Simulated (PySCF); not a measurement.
Substituent chemical shifts

Parent skeleton `[CH2:1]=[CH:2][CH:3]([F:4])[C:5]#[C:6][CH3:7]`; one hydrogen on atom 3 is replaced by X. Hydrogens on one atom are averaged.

Theory: GFN2-xTB structure, shieldings: GIAO PBE0/pcSseg-1, in PySCF (fast rotation and ring inversion assumed for equivalent nuclei, one computed conformer, relativity neglected, no solvent).

References, each an isolated molecule treated in the same way: ¹³C and ¹H vs TMS; ¹⁹F against CFCl3.

**Question.** Give δ (ppm) for X = CHF2, ethynyl, propynyl, CH3, iPr, CH2OCH3, F, C2H5.

**Answer.** 
| X | SMILES | C1 | C2 | C3 | F4 | C5 | C6 | C7 | H(C1) | H(C2) |
| --- | --- | --- | --- | --- | --- | --- | --- | --- | --- | --- |
| CHF2 | C=C[C@@](F)(C#CC)C(F)F | 124.5 | 139.2 | 93.0 | -194.0 | 79.5 | 97.3 | 4.6 | 5.94 | 6.13 |
| ethynyl | C#C[C@@](F)(C#CC)C=C | 120.0 | 145.2 | 82.2 | -168.8 | 81.8 | 93.3 | 4.7 | 5.71 | 5.95 |
| propynyl | C=CC(F)(C#CC)C#CC | 118.7 | 146.1 | 82.3 | -166.9 | 82.6 | 91.8 | 4.7 | 5.63 | 5.93 |
| CH3 | C=C[C@](C)(F)C#CC | 118.4 | 148.5 | 90.3 | -180.0 | 84.4 | 92.2 | 4.7 | 5.64 | 6.02 |
| iPr | C=C[C@](F)(C#CC)C(C)C | 119.9 | 148.4 | 94.7 | -208.9 | 84.3 | 93.9 | 4.7 | 5.67 | 5.89 |
| CH2OCH3 | C=C[C@@](F)(C#CC)COC | 117.8 | 146.6 | 91.4 | -190.1 | 83.8 | 93.4 | 4.8 | 5.61 | 6.41 |
| F | C=CC(F)(F)C#CC | 124.8 | 143.6 | 116.5 | -107.0 | 79.4 | 94.9 | 4.4 | 5.83 | 6.20 |
| C2H5 | C=C[C@@](F)(C#CC)CC | 117.9 | 149.2 | 93.3 | -195.4 | 82.9 | 94.0 | 4.7 | 5.61 | 6.03 |

**Question.** Which position responds most, and to which substituents?

**Answer.** F4: from -208.9 ppm with iPr to -107.0 ppm with F.

Unscaled 19F shifts against computed CFCl3 carry errors that often reach 10 to 50 ppm.

Time and hardware: 8 timed runs behind this (PBE0/pcSseg-1 NMR shielding; inputs of 14 to 23 atoms) took 25 to 70 s of wall time each (median 39 s), on one thread of Arm Neoverse V1 or Arm Neoverse V2. The hosts were shared with other jobs.
